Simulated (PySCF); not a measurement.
PySCF job for C9H6N4, SMILES C1=CC2=CC=NC3=CC=NC(=N1)N23, PBE/def2-SVP. Coordinates come from a PBE0-D3(BJ)/def2-SVP optimisation.

```python
import numpy as np
from pyscf import gto, scf, dft, lo
from pyscf.data import radii
from pyscf.prop.polarizability import rks as pol

mol = gto.M(
    atom='''
    C    -1.61717218   -2.16730459    0.00000000
    C    -2.21358902   -0.91471077    0.00000000
    C    -1.38578325    0.21189600    0.00000000
    C    -1.83994467    1.54856191    0.00000000
    C    -0.90918995    2.56287535    0.00000000
    N     0.40779921    2.36192997    0.00000000
    C     0.85514355    1.11190140    0.00000000
    C     2.23504721    0.82874112    0.00000000
    C     2.64660136   -0.48461381    0.00000000
    N     1.82046946   -1.52809647    0.00000000
    C     0.51428131   -1.31913192    0.00000000
    N    -0.31348586   -2.36929218    0.00000000
    N    -0.00931644    0.00379745    0.00000000
    H    -2.24456377   -3.06728896    0.00000000
    H    -3.29448701   -0.78297920    0.00000000
    H    -2.91189536    1.74085535    0.00000000
    H    -1.23685179    3.60886434    0.00000000
    H     2.92008098    1.67420214    0.00000000
    H     3.71708610   -0.72131316    0.00000000
    ''',
    basis='def2-SVP',
    charge=0,
    spin=0,
    symmetry=True,
    max_memory=1600,
    verbose=4,
)
mf = dft.RKS(mol, xc='pbe').density_fit(auxbasis='def2-universal-jkfit')
mf.grids.level = 3
mf.conv_tol = 1e-10
mf.max_cycle = 100
mf.kernel()
mf.analyze()

# [left out here: the lines that compute and print the populations, bond orders and multipoles]
```

Output:

```
PySCF version 2.14.0

[INPUT] verbose = 4
[INPUT] num. atoms = 19
[INPUT] num. electrons = 88
[INPUT] charge = 0
[INPUT] spin (= nelec alpha-beta = 2S) = 0
[INPUT] symmetry True subgroup None
[INPUT] Mole.unit = angstrom
[INPUT] Symbol           X                Y                Z      unit          X                Y                Z       unit  Magmom
[INPUT]  1 C     -1.617172180000  -2.167304590000   0.000000000000 AA   -3.056012516466  -4.095612103613   0.000000000000 Bohr   0.0
[INPUT]  2 C     -2.213589020000  -0.914710770000   0.000000000000 AA   -4.183077000144  -1.728552838490   0.000000000000 Bohr   0.0
[INPUT]  3 C     -1.385783250000   0.211896000000   0.000000000000 AA   -2.618750810510   0.400425406891   0.000000000000 Bohr   0.0
[INPUT]  4 C     -1.839944670000   1.548561910000   0.000000000000 AA   -3.476991510653   2.926357896833   0.000000000000 Bohr   0.0
[INPUT]  5 C     -0.909189950000   2.562875350000   0.000000000000 AA   -1.718120000707   4.843132502899   0.000000000000 Bohr   0.0
[INPUT]  6 N      0.407799210000   2.361929970000   0.000000000000 AA    0.770628820714   4.463400768702   0.000000000000 Bohr   0.0
[INPUT]  7 C      0.855143550000   1.111901400000   0.000000000000 AA    1.615987106688   2.101189123520   0.000000000000 Bohr   0.0
[INPUT]  8 C      2.235047210000   0.828741120000   0.000000000000 AA    4.223627102373   1.566093744965   0.000000000000 Bohr   0.0
[INPUT]  9 C      2.646601360000  -0.484613810000   0.000000000000 AA    5.001351731301  -0.915787377082   0.000000000000 Bohr   0.0
[INPUT] 10 N      1.820469460000  -1.528096470000   0.000000000000 AA    3.440188697535  -2.887683820215   0.000000000000 Bohr   0.0
[INPUT] 11 C      0.514281310000  -1.319131920000   0.000000000000 AA    0.971850826883  -2.492798050972   0.000000000000 Bohr   0.0
[INPUT] 12 N     -0.313485860000  -2.369292180000   0.000000000000 AA   -0.592402419324  -4.477313329274   0.000000000000 Bohr   0.0
[INPUT] 13 N     -0.009316440000   0.003797450000   0.000000000000 AA   -0.017605520056   0.007176140472   0.000000000000 Bohr   0.0
[INPUT] 14 H     -2.244563770000  -3.067288960000   0.000000000000 AA   -4.241610794421  -5.796336079302   0.000000000000 Bohr   0.0
[INPUT] 15 H     -3.294487010000  -0.782979200000   0.000000000000 AA   -6.225678169837  -1.479616249231   0.000000000000 Bohr   0.0
[INPUT] 16 H     -2.911895360000   1.740855350000   0.000000000000 AA   -5.502684733792   3.289739833984   0.000000000000 Bohr   0.0
[INPUT] 17 H     -1.236851790000   3.608864340000   0.000000000000 AA   -2.337311139778   6.819765223309   0.000000000000 Bohr   0.0
[INPUT] 18 H      2.920080980000   1.674202140000   0.000000000000 AA    5.518153313752   3.163783521761   0.000000000000 Bohr   0.0
[INPUT] 19 H      3.717086100000  -0.721313160000   0.000000000000 AA    7.024274710428  -1.363084322445   0.000000000000 Bohr   0.0

nuclear repulsion = 738.226984843485
point group symmetry = Cs
symmetry origin: [-2.14741620e-09  8.58966327e-10  0.00000000e+00]
symmetry axis x: [1.00000000e+00 9.03821691e-09 0.00000000e+00]
symmetry axis y: [-9.03821691e-09  1.00000000e+00  0.00000000e+00]
symmetry axis z: [0. 0. 1.]
num. orbitals of irrep A' = 154
num. orbitals of irrep A" = 58
number of shells = 96
number of NR pGTOs = 354
number of NR cGTOs = 212
basis = def2-SVP
ecp = {}


[settings echo left out]
init E= -566.715489208369
HOMO (A") = -0.241300492293108  LUMO (A") = -0.140328997777235  gap/eV = 2.74757
cycle= 1 E= -564.330484279527  delta_E= 2.39  |g|= 0.817  |ddm|= 5.67
HOMO (A') = -0.139447597862641  LUMO (A") = -0.119900787498981  gap/eV = 0.53190
cycle= 2 E= -562.99275852608  delta_E= 1.34  |g|= 2.44  |ddm|= 4.04
HOMO (A") = -0.159292384480356  LUMO (A") = -0.0844330154682749  gap/eV = 2.03703
cycle= 3 E= -564.473781782262  delta_E= -1.48  |g|= 0.292  |ddm|= 3.37
HOMO (A") = -0.187040546350028  LUMO (A") = -0.1214360290778  gap/eV = 1.78519
cycle= 4 E= -564.49017771082  delta_E= -0.0164  |g|= 0.153  |ddm|= 0.452
HOMO (A") = -0.182325359408928  LUMO (A") = -0.11719651491689  gap/eV = 1.77225
cycle= 5 E= -564.493649873801  delta_E= -0.00347  |g|= 0.0907  |ddm|= 0.242
HOMO (A") = -0.180163736209264  LUMO (A") = -0.114132491221917  gap/eV = 1.79680
cycle= 6 E= -564.49574435303  delta_E= -0.00209  |g|= 0.0322  |ddm|= 0.136
HOMO (A") = -0.179999462147773  LUMO (A") = -0.114076047954837  gap/eV = 1.79387
cycle= 7 E= -564.495992628575  delta_E= -0.000248  |g|= 0.0129  |ddm|= 0.0503
HOMO (A") = -0.180235092299826  LUMO (A") = -0.11432422569179  gap/eV = 1.79353
cycle= 8 E= -564.496034841324  delta_E= -4.22e-05  |g|= 0.00454  |ddm|= 0.0199
HOMO (A") = -0.180302530995942  LUMO (A") = -0.114342557532467  gap/eV = 1.79486
cycle= 9 E= -564.496040521139  delta_E= -5.68e-06  |g|= 0.000933  |ddm|= 0.00628
HOMO (A") = -0.180318778412952  LUMO (A") = -0.114340928893657  gap/eV = 1.79535
cycle= 10 E= -564.49604063456  delta_E= -1.13e-07  |g|= 0.000723  |ddm|= 0.00201
[...]
pop of  6 C 2pz           0.96046
pop of  6 C 3px           0.00654
pop of  6 C 3py           0.01025
pop of  6 C 3pz           0.00081
pop of  6 C 3dxy          0.00306
pop of  6 C 3dyz          0.00197
pop of  6 C 3dz^2         0.00132
pop of  6 C 3dxz          0.00134
pop of  6 C 3dx2-y2       0.00238
pop of  7 C 1s            1.99982
pop of  7 C 2s            0.97169
pop of  7 C 3s            0.00556
pop of  7 C 2px           1.02943
pop of  7 C 2py           1.07847
pop of  7 C 2pz           1.08230
pop of  7 C 3px           0.00743
pop of  7 C 3py           0.00844
pop of  7 C 3pz           0.00291
pop of  7 C 3dxy          0.00071
pop of  7 C 3dyz          0.00046
pop of  7 C 3dz^2         0.00120
pop of  7 C 3dxz          0.00031
pop of  7 C 3dx2-y2       0.00140
pop of  8 C 1s            1.99982
pop of  8 C 2s            0.95971
pop of  8 C 3s            0.00668
pop of  8 C 2px           1.07016
pop of  8 C 2py           0.98126
pop of  8 C 2pz           0.91709
pop of  8 C 3px           0.00676
pop of  8 C 3py           0.01433
pop of  8 C 3pz           0.00046
pop of  8 C 3dxy          0.00178
pop of  8 C 3dyz          0.00154
pop of  8 C 3dz^2         0.00119
pop of  8 C 3dxz          0.00070
pop of  8 C 3dx2-y2       0.00261
pop of  9 N 1s            1.99986
pop of  9 N 2s            1.35637
pop of  9 N 3s            0.00993
pop of  9 N 2px           1.13989
pop of  9 N 2py           1.53305
pop of  9 N 2pz           1.20555
pop of  9 N 3px           0.00908
pop of  9 N 3py           0.00740
pop of  9 N 3pz           0.00236
pop of  9 N 3dxy          0.00238
pop of  9 N 3dyz          0.00157
pop of  9 N 3dz^2         0.00205
pop of  9 N 3dxz          0.00047
pop of  9 N 3dx2-y2       0.00246
pop of  10 C 1s           1.99980
pop of  10 C 2s           0.89784
pop of  10 C 3s           0.01045
pop of  10 C 2px          0.94553
pop of  10 C 2py          0.87336
pop of  10 C 2pz          0.97009
pop of  10 C 3px          0.00784
pop of  10 C 3py          0.01404
pop of  10 C 3pz          0.00094
pop of  10 C 3dxy         0.00405
pop of  10 C 3dyz         0.00135
pop of  10 C 3dz^2        0.00131
pop of  10 C 3dxz         0.00261
pop of  10 C 3dx2-y2      0.00407
pop of  11 N 1s           1.99986
pop of  11 N 2s           1.35861
pop of  11 N 3s           0.00990
pop of  11 N 2px          1.16598
pop of  11 N 2py          1.50626
pop of  11 N 2pz          1.20154
pop of  11 N 3px          0.00970
pop of  11 N 3py          0.00685
pop of  11 N 3pz          0.00231
pop of  11 N 3dxy         0.00253
pop of  11 N 3dyz         0.00144
pop of  11 N 3dz^2        0.00205
pop of  11 N 3dxz         0.00059
pop of  11 N 3dx2-y2      0.00231
pop of  12 N 1s           1.99985
pop of  12 N 2s           1.19567
pop of  12 N 3s           0.00417
pop of  12 N 2px          1.19247
pop of  12 N 2py          1.20575
pop of  12 N 2pz          1.39406
pop of  12 N 3px          0.00377
pop of  12 N 3py          0.00280
pop of  12 N 3pz          0.00157
pop of  12 N 3dxy         0.00098
pop of  12 N 3dyz         0.00048
pop of  12 N 3dz^2        0.00122
pop of  12 N 3dxz         0.00055
pop of  12 N 3dx2-y2      0.00102
pop of  13 H 1s           0.87555
pop of  13 H 2s           0.00923
pop of  13 H 2px          0.00044
pop of  13 H 2py          0.00107
pop of  13 H 2pz          0.00012
pop of  14 H 1s           0.87064
pop of  14 H 2s           0.00820
pop of  14 H 2px          0.00113
pop of  14 H 2py          0.00010
pop of  14 H 2pz          0.00040
pop of  15 H 1s           0.87006
pop of  15 H 2s           0.00824
pop of  15 H 2px          0.00108
pop of  15 H 2py          0.00015
pop of  15 H 2pz          0.00039
pop of  16 H 1s           0.87430
pop of  16 H 2s           0.00923
pop of  16 H 2px          0.00027
pop of  16 H 2py          0.00120
pop of  16 H 2pz          0.00014
pop of  17 H 1s           0.85731
pop of  17 H 2s           0.01037
pop of  17 H 2px          0.00049
pop of  17 H 2py          0.00081
pop of  17 H 2pz          0.00033
pop of  18 H 1s           0.87444
pop of  18 H 2s           0.00927
pop of  18 H 2px          0.00111
pop of  18 H 2py          0.00038
pop of  18 H 2pz          0.00013
 [note: PySCF takes these on meta-Lowdin orbitals]
 ** Mulliken atomic charges  **
charge of    0C =      0.04324
charge of    1C =     -0.20331
charge of    2C =      0.12844
charge of    3C =     -0.19744
charge of    4C =      0.03915
charge of    5N =     -0.29177
charge of    6C =      0.20251
charge of    7C =     -0.19011
charge of    8C =      0.03593
charge of    9N =     -0.27243
charge of   10C =      0.26672
charge of   11N =     -0.26993
charge of   12N =     -0.00438
charge of   13H =      0.11358
charge of   14H =      0.11953
charge of   15H =      0.12007
charge of   16H =      0.11486
charge of   17H =      0.13068
charge of   18H =      0.11467
Dipole moment(X, Y, Z, Debye): -2.50771,  2.02841,  0.00000
Mulliken charges [ 0.0732 -0.0794  0.1687 -0.0609  0.0803 -0.0914  0.0884 -0.0365  0.0734
 -0.0649  0.0452 -0.062  -0.1758  0.0166 -0.0043 -0.0034  0.0138  0.0016
  0.0174] spin [0. 0. 0. 0. 0. 0. 0. 0. 0. 0. 0. 0. 0. 0. 0. 0. 0. 0. 0.]
lowdin charges [ 0.0448 -0.1084  0.0613 -0.1017  0.0438 -0.1155  0.0604 -0.0937  0.0408
 -0.0998  0.0546 -0.0974  0.0933  0.0308  0.0395  0.0401  0.0311  0.0449
  0.0311] spin [0. 0. 0. 0. 0. 0. 0. 0. 0. 0. 0. 0. 0. 0. 0. 0. 0. 0. 0.]
meta_lowdin charges [ 0.0432 -0.2033  0.1284 -0.1974  0.0391 -0.2918  0.2025 -0.1901  0.0359
 -0.2724  0.2667 -0.2699 -0.0044  0.1136  0.1195  0.1201  0.1149  0.1307
  0.1147] spin [0. 0. 0. 0. 0. 0. 0. 0. 0. 0. 0. 0. 0. 0. 0. 0. 0. 0. 0.]
IAO charges [ 0.0217 -0.2465  0.1328 -0.2403  0.0174 -0.312   0.2223 -0.2351  0.0128
 -0.2938  0.3032 -0.2912 -0.037   0.1522  0.1574  0.158   0.1534  0.1712
  0.1534] spin [0. 0. 0. 0. 0. 0. 0. 0. 0. 0. 0. 0. 0. 0. 0. 0. 0. 0. 0.]
bond order C1-C2: Mayer 1.353, Wiberg (Lowdin) 1.452
bond order C1-C3: Mayer 0.021, Wiberg (Lowdin) 0.103
bond order C2-C3: Mayer 1.328, Wiberg (Lowdin) 1.358
bond order C2-C4: Mayer -0.006, Wiberg (Lowdin) 0.102
bond order C3-C4: Mayer 1.267, Wiberg (Lowdin) 1.300
bond order C3-C5: Mayer 0.024, Wiberg (Lowdin) 0.101
bond order C4-C5: Mayer 1.418, Wiberg (Lowdin) 1.516
bond order C4-N6: Mayer 0.023, Wiberg (Lowdin) 0.103
bond order C5-N6: Mayer 1.461, Wiberg (Lowdin) 1.542
bond order C5-C7: Mayer 0.032, Wiberg (Lowdin) 0.107
bond order N6-C7: Mayer 1.536, Wiberg (Lowdin) 1.545
bond order N6-C8: Mayer -0.012, Wiberg (Lowdin) 0.111
bond order C7-C8: Mayer 1.272, Wiberg (Lowdin) 1.313
bond order C7-C9: Mayer 0.023, Wiberg (Lowdin) 0.103
bond order C8-C9: Mayer 1.407, Wiberg (Lowdin) 1.515
bond order C9-N10: Mayer 1.461, Wiberg (Lowdin) 1.545
bond order C1-C11: Mayer 0.034, Wiberg (Lowdin) 0.108
bond order C9-C11: Mayer 0.033, Wiberg (Lowdin) 0.109
bond order N10-C11: Mayer 1.517, Wiberg (Lowdin) 1.569
bond order C1-N12: Mayer 1.531, Wiberg (Lowdin) 1.614
bond order C2-N12: Mayer 0.027, Wiberg (Lowdin) 0.103
bond order N10-N12: Mayer -0.011, Wiberg (Lowdin) 0.114
bond order C11-N12: Mayer 1.446, Wiberg (Lowdin) 1.500
bond order C3-N13: Mayer 1.129, Wiberg (Lowdin) 1.211
bond order C7-N13: Mayer 1.078, Wiberg (Lowdin) 1.183
bond order C11-N13: Mayer 1.024, Wiberg (Lowdin) 1.145
bond order C1-H14: Mayer 0.960, Wiberg (Lowdin) 0.926
bond order C2-H15: Mayer 0.959, Wiberg (Lowdin) 0.923
bond order C4-H16: Mayer 0.958, Wiberg (Lowdin) 0.923
bond order C5-H17: Mayer 0.959, Wiberg (Lowdin) 0.927
bond order C8-H18: Mayer 0.958, Wiberg (Lowdin) 0.920
bond order C9-H19: Mayer 0.961, Wiberg (Lowdin) 0.927
dipole / D [-2.5077  2.0284  0.    ] traceless quadrupole (Buckingham) / D A [[ 15.5533   3.4161   0.    ]
 [  3.4161 -13.1826   0.    ]
 [  0.       0.      -2.3707]]
ESP charges [ 0.5003 -0.8372  0.9805 -0.8021  0.4488 -0.7522  1.1354 -0.9041  0.5259
 -0.8002  1.2277 -0.7808 -0.8915  0.0617  0.2469  0.2435  0.0706  0.2656
  0.0614]
Isotropic polarizability 124.984651728
Polarizability anisotropy 113.971670377
```

The calculation finished and met its thresholds.

Cost: very roughly 5 core-minutes.
